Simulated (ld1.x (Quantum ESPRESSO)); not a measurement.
## Plane-wave convergence, TM potential for potassium (K)

```json
{
  "Element": "potassium",
  "Generator": "ld1.x (Quantum ESPRESSO) 7.5",
  "Type": "norm-conserving Troullier–Martins (Kleinman–Bylander form)",
  "Functional": "PBEsol",
  "Relativity": "scalar-relativistic",
  "Frozen core": "[Ne]",
  "Valence charge": "9",
  "Reference configuration": "3s2 3p6 4s0.5 4p0.5",
  "Partial waves": "3s (bound): rc 1.55 bohr; 3d channel at 0.5 Ry: rc 1.60 bohr; 3p (bound): rc 1.40 bohr",
  "Local potential": "the p channel",
  "Core correction": "none"
}
```

Occupied shells without a wave of their own: 4p, 4s. They enter only through the test configuration that unscreens the potential.

The pseudo-atom Hamiltonian at the reference potential is diagonalised in spherical Bessel functions j_l(qr) that vanish at 20 bohr, with q² up to the cutoff. All-electron valence levels (Ry): 3s -2.6483, 4s -0.1931, 3p -1.4370, 4p -0.0819.

Q: How do the lowest levels (Ry) of each channel move with the cutoff, and are there ghosts?

A:

```
cutoff (Ry)     s #1     s #2     d #1    d #2     p #1     p #2    f #1  Σ f·Δε (mRy)
          8  -2.5202  -0.1897  -0.0006  0.0838  -1.1434  -0.0713  0.0687        2025.7
         12  -2.5402  -0.1901  -0.0015  0.0814  -1.3421  -0.0782  0.0687         790.0
         15  -2.5640  -0.1909  -0.0021  0.0800  -1.4065  -0.0805  0.0687         354.8
         21  -2.6205  -0.1935  -0.0036  0.0762  -1.4317  -0.0815  0.0687          88.5
         30  -2.6416  -0.1946  -0.0057  0.0714  -1.4342  -0.0817  0.0687          30.6
         40  -2.6433  -0.1947  -0.0084  0.0652  -1.4353  -0.0817  0.0687          20.6
         45  -2.6438  -0.1947  -0.0091  0.0637  -1.4362  -0.0817  0.0687          14.4
         55  -2.6464  -0.1949  -0.0101  0.0617  -1.4368  -0.0817  0.0687           5.3
         70  -2.6481  -0.1950  -0.0104  0.0612  -1.4369  -0.0817  0.0687           1.0
         80  -2.6481  -0.1950  -0.0104  0.0612  -1.4370  -0.0817  0.0687           0.7
        100  -2.6482  -0.1950  -0.0104  0.0612  -1.4370  -0.0817  0.0687           0.4
        400  -2.6483  -0.1950  -0.0104  0.0612  -1.4370  -0.0817  0.0687           0.0
```

Result: no extra level below or beside the all-electron valence levels (s, d, p, f tested); 10 mRy is reached at 50 Ry and 1 mRy at 80 Ry.

The calculation behind this took 1.9 s of wall time on one thread (processor not recorded).
